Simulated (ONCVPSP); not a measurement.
**Th: excitation energies, all-electron against ONCV**

ONCVPSP 4.0.1 input, shortened (lines: element, Z, core and valence counts, functional; n l f; lmax; l rc ep ncon nbas qcut; lloc lpopt rc5 dvloc0; l nproj debl; icmod fcfact rcfact), PBEsol, scalar-relativistic:

```
  Th 90.00   13    4  -116133      upf
    1    0    2.00
    2    0    2.00
    2    1    6.00
    3    0    2.00
    3    1    6.00
    3    2   10.00
    4    0    2.00
    4    1    6.00
    4    2   10.00
    4    3   14.00
    5    0    2.00
    5    1    6.00
    5    2   10.00
    6    0    2.00
    6    1    6.00
    6    2    2.00
    7    0    1.00
    3
    0    2.05    0.00    4    9    5.10
    1    3.20    0.00    4    8    4.50
    2    2.65    0.00    5    8    3.70
    3    2.50    0.05    4    9    4.50
    4    5    1.60    6.00
    0    3    0.40
    1    3    2.20
    2    2    2.40
    3    2    1.70
    0    0.00    0.00
```

In the p channel the program set the typed energies aside and used -1.079, 0.050, 2.250 Ha. In the f channel the program set the typed energies aside and used -0.361, 1.339 Ha.

Energies are relative to the spin-unpolarised reference configuration 6s2 6p6 6d2 7s1; without spin polarisation the order of configurations can differ from experiment.

```json
{"valence configuration": "6s2 6p6 6d2 7s2", "charge": "0", "ΔE all-electron (eV)": "-6.931", "error AE − PS (meV)": "+1.6"}
{"valence configuration": "6s2 6p5 6d2 7s2", "charge": "+1", "ΔE all-electron (eV)": "20.725", "error AE − PS (meV)": "-95"}
```

**Question.** What are ΔE and the potential's error for 6s2 6p6 6d1 7s0?

**Answer.** ΔE = 31.015 eV all-electron; the error (AE − PS) is -2.3 meV.

**Question.** What are ΔE and the potential's error for 6s2 6p6 6d2 7s0?

**Answer.** ΔE = 12.204 eV all-electron; the error (AE − PS) is -4.4 meV.

Timing: the ONCVPSP run behind this needed 7.7 s of wall time on one thread (processor not recorded).
